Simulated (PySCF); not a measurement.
Static response to an electric field

C5H4FN.
Numbering: `[F:1][c:2]1[cH:3][cH:4][cH:5][n:6][cH:7]1` (hydrogens: H8 on C3; H9 on C4; H10 on C5; H11 on C7)

Structure used (GFN2-xTB), in Å, numbered top down from 1:
```
atom  x, y, z in Å
F1     2.5695    0.2483    0.0212
C2     1.2394    0.0430    0.0061
C3     0.3753    1.1245    0.0327
C4    -0.9829    0.8531    0.0155
C5    -1.3941   -0.4719   -0.0247
N6    -0.5566   -1.4942   -0.0494
C7     0.7402   -1.2504   -0.0351
H8     0.7610    2.1321    0.0665
H9    -1.7044    1.6546    0.0338
H10   -2.4438   -0.7314   -0.0368
H11    1.4019   -2.1051   -0.0558
```

Level: wB97X-D/def2-SVPD (PySCF), static field, nuclei fixed, core orbitals frozen in the response. The polarisability tensor in these axes (au):

```
x   75.84 -1.39  0.19
y   -1.39 70.09  0.91
z    0.19  0.91 38.58
```

**Question.** Give the principal values, the mean and the anisotropy Δα = √{½[(α1 − α2)² + (α2 − α3)² + (α1 − α3)²]}.

**Answer.** Principal values 38.56, 69.80 and 76.16 au; mean 61.51 au = 9.11 Å³ = 10.14 × 10⁻⁴⁰ C²·m²/J; Δα = 34.86 au (57 % of the mean).

**Question.** What is the dipole moment, and where does it point?

**Answer.** (-0.83, 1.91, 0.05) D, 2.08 D in size, pointing from the negative to the positive side. Measured along this direction, the outermost atoms are H11 at the negative end and H9 at the positive end.

**Question.** Sum over states: ᾱ = Σ f/ω², ω in Eh. What share falls to these 8 lowest TDDFT singlets (eV, f)? 5.05, 0.0042; 5.53, 0.0596; 5.61, 0.0000; 6.49, 0.0277; 7.48, 0.4940; 7.65, 0.4727; 7.80, 0.0003; 8.04, 0.0113.

**Answer.** They add up to 14.71 au, 23.9 % of the 61.51 au; the largest single term is 6.54 au, from the state at 7.48 eV. Terms in order: 0.12, 1.44, 0.00, 0.49, 6.54, 5.98, 0.00, 0.13 au. Higher excitations give the rest. The strengths listed sum to 1.070.

**Question.** What are the principal values of the traceless quadrupole moment, Θ = ½Σq(3rr − r²1), about the centre of nuclear charge?

**Answer.** -5.12, -2.22, 7.34 D·Å. The values depend on the origin, since the dipole doesn't vanish. The electronic extent ⟨r²⟩ about the same centre is 619 bohr², a root-mean-square distance of 1.86 Å for the 50 electrons.

**Question.** What depolarisation ratio follows for Rayleigh scattering of linearly polarised light, taking the static tensor?

**Answer.** ρ = 3Δα²/(45ᾱ² + 4Δα²) = 3646.2/(170233 + 4861.6) = 0.0208.

Isolated species at its GFN2-xTB geometry, gas phase.

These values come from a run that also computed excited states. Hardware: one thread of an Arm Neoverse V2, no GPU, shared host. Cost: 25 s of wall time.

wB97X-D is run here without its empirical dispersion term; that term would change no orbital, density or response property at a fixed geometry.
